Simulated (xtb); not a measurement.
H2ClSi, charge +1, singlet, from a rough starting geometry (a state made from the parent by changing its charge); xtb 6.7.1 with GFN2-xTB.

xtb was given this input:
```
$ xtb mol.xyz --gfn 2 --chrg 1 --opt vtight --json

# file mol.xyz
4

Si    -0.08958452     0.01759922     0.02677615
Cl     1.84280465    -0.01524746     0.01752799
H     -0.86994529     1.27090600    -0.07886137
H     -0.88837059    -1.23096827    -0.04471942
```

Output, abridged:

```
   ID    Z sym.   atoms
    1   14 Si     1
    2   17 Cl     2
    3    1 H      3, 4

           -------------------------------------------------
          |                Calculation Setup                |
           -------------------------------------------------

           -------------------------------------------------
          |                 G F N 2 - x T B                 |
           -------------------------------------------------

          ...................................................
          :                      SETUP                      :
          :.................................................:
          :  # basis functions                  22          :
          :  # atomic orbitals                  20          :
          :  # shells                            8          :
          :  # electrons                        12          :
          :  max. iterations                   250          :
          :  Hamiltonian                  GFN2-xTB          :
          :  restarted?                      false          :
          :  GBSA solvation                  false          :
          :  PC potential                    false          :
          :  electronic temp.          300.0000000     K    :
          :  accuracy                    1.0000000          :
          :  -> integral cutoff          0.2500000E+02      :
          :  -> integral neglect         0.1000000E-07      :
          :  -> SCF convergence          0.1000000E-05 Eh   :
          :  -> wf. convergence          0.1000000E-03 e    :
          :  Broyden damping             0.4000000          :
          :  net charge                          1          :
          :  unpaired electrons                  0          :
          ...................................................

 iter      E             dE          RMSdq      gap      omega  full diag
   1     -6.8863005 -0.688630E+01  0.190E+01    4.39       0.0  T
   2     -6.9095336 -0.232331E-01  0.136E+01    3.86       1.0  T
   3     -6.9103116 -0.778006E-03  0.381E+00    3.69       1.0  T
   4     -6.9140935 -0.378191E-02  0.134E+00    3.79       1.0  T
   5     -6.9145743 -0.480802E-03  0.279E-01    4.00       1.0  T
   6     -6.9146154 -0.410233E-04  0.235E-01    3.92       1.0  T
   7     -6.9146230 -0.765966E-05  0.316E-01    4.01       1.0  T
   8     -6.9144858  0.137179E-03  0.361E-01    3.88       1.0  T
   9     -6.9146968 -0.210970E-03  0.169E-01    3.92       1.0  T
  10     -6.9147543 -0.574949E-04  0.798E-03    3.95       6.3  T
  11     -6.9147541  0.212316E-06  0.149E-02    3.96       3.3  T
  12     -6.9147544 -0.357729E-06  0.104E-03    3.95      48.0  T
  13     -6.9147544 -0.125269E-08  0.656E-04    3.95      76.2  T
  14     -6.9147544  0.279275E-09  0.674E-04    3.95      74.2  T

   *** convergence criteria satisfied after 14 iterations ***

         :::::::::::::::::::::::::::::::::::::::::::::::::::::
         ::                     SUMMARY                     ::
         :::::::::::::::::::::::::::::::::::::::::::::::::::::
         :: total energy              -6.885407877714 Eh    ::
         :: gradient norm              0.016637067447 Eh/a0 ::
         :: HOMO-LUMO gap              3.954276851428 eV    ::
         ::.................................................::
         :: SCC energy                -6.914754377938 Eh    ::
         :: -> isotropic ES            0.130049453235 Eh    ::
         :: -> anisotropic ES         -0.015989263821 Eh    ::
         :: -> anisotropic XC         -0.016215158781 Eh    ::
         :: -> dispersion             -0.001331441463 Eh    ::
         :: repulsion energy           0.029346500225 Eh    ::
         :: add. restraining           0.000000000000 Eh    ::
         :: total charge               1.000000000000 e     ::
         :::::::::::::::::::::::::::::::::::::::::::::::::::::

      -----------------------------------------------------------
     |                   =====================                   |
     |                        A N C O P T                        |
     |                   =====================                   |
     |               Approximate Normal Coordinate               |
     |                Rational Function Optimizer                |
      -----------------------------------------------------------
      -----------------------------------------------------------
     |                   =====================                   |
     |                        A N C O P T                        |
     |                   =====================                   |
     |               Approximate Normal Coordinate               |
     |                Rational Function Optimizer                |
      -----------------------------------------------------------

          ...................................................
          :                      SETUP                      :
          :.................................................:
          :   optimization level         verytight          :
          :   max. optcycles                   200          :
          :   ANC micro-cycles                  20          :
          :   degrees of freedom                 6          :
          :.................................................:
          :   RF solver                   davidson          :
          :   write xtbopt.log                true          :
          :   linear?                        false          :
          :   energy convergence         0.1000000E-06 Eh   :
          :   grad. convergence          0.2000000E-03 Eh/α :
          :   maxmium RF displ.          1.0000000          :
          :   Hlow (freq-cutoff)         0.1000000E-01      :
          :   Hmax (freq-cutoff)         5.0000000          :
          :   S6 in model hess.         20.0000000          :
          ...................................................

generating ANC from exact Hessian ...
[...]
 * total energy  :    -6.8854079 Eh     change       -0.1038249E-08 Eh
 * total energy  :    -6.8779604 Eh     change        0.7447451E-02 Eh
 * total energy  :    -6.8861338 Eh     change       -0.8173407E-02 Eh
 * total energy  :    -6.8863413 Eh     change       -0.2074735E-03 Eh
 * total energy  :    -6.8863469 Eh     change       -0.5609506E-05 Eh
 * total energy  :    -6.8863481 Eh     change       -0.1138252E-05 Eh
 * total energy  :    -6.8863481 Eh     change       -0.4196758E-08 Eh
   *** GEOMETRY OPTIMIZATION CONVERGED AFTER 7 ITERATIONS ***
[...]
          :  GBSA solvation                  false          :
          :  PC potential                    false          :
          :  electronic temp.          300.0000000     K    :
          :  accuracy                    1.0000000          :
          :  -> integral cutoff          0.2500000E+02      :
          :  -> integral neglect         0.1000000E-07      :
          :  -> SCF convergence          0.1000000E-05 Eh   :
          :  -> wf. convergence          0.1000000E-03 e    :
          :  Broyden damping             0.4000000          :
          :  net charge                          1          :
          :  unpaired electrons                  0          :
          ...................................................

 iter      E             dE          RMSdq      gap      omega  full diag
   1     -6.9201813 -0.692018E+01  0.974E-05    3.99       0.0  T
   2     -6.9201813 -0.385114E-11  0.717E-05    3.99     697.8  T
   3     -6.9201813 -0.282530E-11  0.603E-05    3.99     829.3  T

   *** convergence criteria satisfied after 3 iterations ***

         :::::::::::::::::::::::::::::::::::::::::::::::::::::
         ::                     SUMMARY                     ::
         :::::::::::::::::::::::::::::::::::::::::::::::::::::
         :: total energy              -6.886348060347 Eh    ::
         :: gradient norm              0.000018575077 Eh/a0 ::
         :: HOMO-LUMO gap              3.992589551766 eV    ::
         ::.................................................::
         :: SCC energy                -6.920181189111 Eh    ::
         :: -> isotropic ES            0.130266496707 Eh    ::
         :: -> anisotropic ES         -0.015550906527 Eh    ::
         :: -> anisotropic XC         -0.016533063685 Eh    ::
         :: -> dispersion             -0.001335792500 Eh    ::
         :: repulsion energy           0.033833128764 Eh    ::
         :: add. restraining           0.000000000000 Eh    ::
         :: total charge               1.000000000000 e     ::
         :::::::::::::::::::::::::::::::::::::::::::::::::::::

           -------------------------------------------------
          |                Property Printout                |
           -------------------------------------------------

    * Orbital Energies and Occupations

         #    Occupation            Energy/Eh            Energy/eV
      -------------------------------------------------------------
         1        2.0000           -1.2796280             -34.8205
         2        2.0000           -0.9409136             -25.6036
         3        2.0000           -0.7085024             -19.2793
         4        2.0000           -0.7010449             -19.0764
         5        2.0000           -0.6893983             -18.7595
         6        2.0000           -0.6642068             -18.0740 (HOMO)
         7                         -0.5174818             -14.0814 (LUMO)
         8                         -0.4372931             -11.8994
         9                         -0.4033098             -10.9746
        10                         -0.3841005             -10.4519
        11                         -0.3533692              -9.6157
        12                         -0.2838027              -7.7227
        13                         -0.2231600              -6.0725
        14                         -0.2199896              -5.9862
        15                         -0.2183053              -5.9404
        16                         -0.2082445              -5.6666
        17                         -0.1993474              -5.4245
       ...                                ...                  ...
        20                          0.5802796              15.7902
      -------------------------------------------------------------
                  HL-Gap            0.1467250 Eh            3.9926 eV
             Fermi-level           -0.5908443 Eh          -16.0777 eV

     #   Z          covCN         q      C6AA      α(0)
     1  14 Si       2.646     0.559   172.559    28.845
     2  17 Cl       0.806     0.208    93.066    14.758
     3   1 H        0.920     0.116     1.643     2.005
     4   1 H        0.920     0.116     1.643     2.005

 Mol. C6AA /au·bohr⁶  :        626.835144
 Mol. C8AA /au·bohr⁸  :      32461.010322
 Mol. α(0) /au        :         47.612804

Wiberg/Mayer (AO) data.
largest (>0.10) Wiberg bond orders for each atom

 ---------------------------------------------------------------------------
     #   Z sym  total        # sym  WBO       # sym  WBO       # sym  WBO
 ---------------------------------------------------------------------------
     1  14 Si   3.519 --     2 Cl   1.749     4 H    0.885     3 H    0.885
     2  17 Cl   1.851 --     1 Si   1.749
     3   1 H    0.986 --     1 Si   0.885
     4   1 H    0.986 --     1 Si   0.885
 ---------------------------------------------------------------------------

Topologies differ in total number of bonds
Writing topology from bond orders to xtbtopo.mol

molecular dipole:
                 x           y           z       tot (Debye)
 q only:        0.248       0.017      -0.030
   full:        0.600       0.014      -0.020       1.526
molecular quadrupole (traceless):
                xx          xy          yy          xz          yz          zz
 q only:        2.556      -0.023      -0.352       0.123      -0.027      -2.204
  q+dip:        5.373      -0.047      -0.783       0.252      -0.055      -4.590
   full:        3.145      -0.037      -1.980       0.091       0.009      -1.166

optimized geometry written to: xtbopt.xyz

           -------------------------------------------------
          | TOTAL ENERGY               -6.886348060347 Eh   |
          | GRADIENT NORM               0.000018575077 Eh/α |
          | HOMO-LUMO GAP               3.992589551766 eV   |
           -------------------------------------------------

normal termination of xtb
```
